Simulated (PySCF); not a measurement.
All of these have the formula C5H7NSSi. Method: TDDFT PBE0/def2-SVPD, vertical, gas phase, core orbitals frozen in the response in PySCF 2.14.0, density-fitted response routines. Geometries: GFN2-xTB; one conformer of each isolated species. Triplets are in the Tamm–Dancoff approximation.

A. `c1ccc(S[SiH3])nc1`
B. `[SiH2](C#N)CC(=S)C=C`
C. `CSC1=CC[Si@H]1C#N`

Lowest singlet levels (six at most, fewer where fewer were computed) with oscillator strengths:

1. 4.32 eV (f 0.036); 4.94 eV (f 0.002); 5.12 eV (f 0.254); 5.38 eV (f 0.003); 5.45 eV (f 0.001); 6.09 eV (f 0.012); T1 3.59 eV
2. 4.12 eV (f 0.001); 4.84 eV (f 0.063); 5.01 eV (f 0.050); 5.34 eV (f 0.014); 5.97 eV (f 0.012); 6.22 eV (f 0.030); T1 3.41 eV
3. 2.16 eV (f 0.000); 4.55 eV (f 0.324); 4.95 eV (f 0.038); 5.33 eV (f 0.013); 5.47 eV (f 0.086); 5.81 eV (f 0.006); T1 1.71 eV

Problem. Match each spectrum to its molecule.

Solution. 1 = A, 2 = C, 3 = B.
- A: S1 at 4.32 eV, HOMO→LUMO (96%); Löwdin shares by element: HOMO sulfur 48%, carbon 30% or more (atoms not listed hold the other 22%); LUMO carbon 51% or more, nitrogen 20% (atoms not listed hold the other 29%); HOMO -6.67 and LUMO -1.38 eV; point group Cs.
- B: S1 at 2.16 eV, HOMO→LUMO (99%); Löwdin shares by element: HOMO sulfur 77%, carbon 16% or more; LUMO carbon 52% or more, sulfur 33%; HOMO -6.64 and LUMO -2.90 eV.
- C: S1 at 4.12 eV, HOMO→LUMO (98%); Löwdin shares by element: HOMO sulfur 49%, carbon 38% or more; LUMO carbon 30% or more, silicon 27%, nitrogen 20% (atoms not listed hold the other 23%); HOMO -6.39 and LUMO -1.21 eV.

Timing: 3 timed runs behind this (TDDFT PBE0/def2-SVPD; inputs of 15 atoms) took 32 to 69 s of wall time each, on one thread of Arm Neoverse N1 or Intel Xeon 6975P-C (where recorded). Some hosts were shared with other jobs.
